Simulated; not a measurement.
Valence configurations of Rn2+. Calculated with a radial shooting solver on a logarithmic mesh with Libxc functionals: scalar-relativistic Kohn-Sham, PBE, spin-polarised, spherical densities, finite nucleus; open shells are filled with parallel spins first (spin-orbit coupling, left out, can overturn this in heavy ions); Fermi nuclear charge, rms radius 5.6915 fm. Energies are relative to [Hg] 6p4; eigenvalues in eV for spin up.

valence                    E (eV)  moment (Bohr magnetons)    e(4f)    e(5d)    e(6p)    e(6s)
[Hg] 6p4                    0.000                        2  -236.70  -66.161  -25.618  -41.080
[Xe] 4f14 5d10 6s1 6p5     15.696                        2  -238.51  -67.852  -26.341  -42.167
[Xe] 4f14 5d9.5 6s2 6p4.5  21.240                        2  -240.39  -68.938  -26.258  -42.200
[Xe] 4f14 5d9.5 6s1.5 6p5  29.246                        2  -241.29  -69.771  -26.613  -42.735
[Xe] 4f14 5d10 6p6         32.322                        0  -240.27  -69.225  -26.436        -
[Xe] 4f14 5d9.5 6s1 6p5.5  37.277                        2  -242.18  -70.598  -26.965  -43.264
[Xe] 4f14 5d9 6s2 6p5      43.201                        2  -244.09  -71.696  -26.881  -43.298
[Xe] 4f13.5 5d9.5 6s1 6p6  147.82                        2  -253.96  -74.363  -27.654  -44.490
[Xe] 4f13 5d10 6s2 6p5     222.45                        2  -260.36  -73.759  -27.039  -43.593
[Xe] 4f13 5d10 6s1 6p6     239.10                        2  -262.13  -75.399  -27.733  -44.638

NIST lists [Hg] 6p4 as the ground configuration; this level of theory agrees among the configurations tried. The energies are those of spherical high-spin densities, not of single terms.

Run times: 10 timed runs behind this needed 0.28 to 0.29 s of wall time each (median 0.29 s), on one thread of Arm Neoverse V2. The hosts were shared with other jobs, which can slow a run.
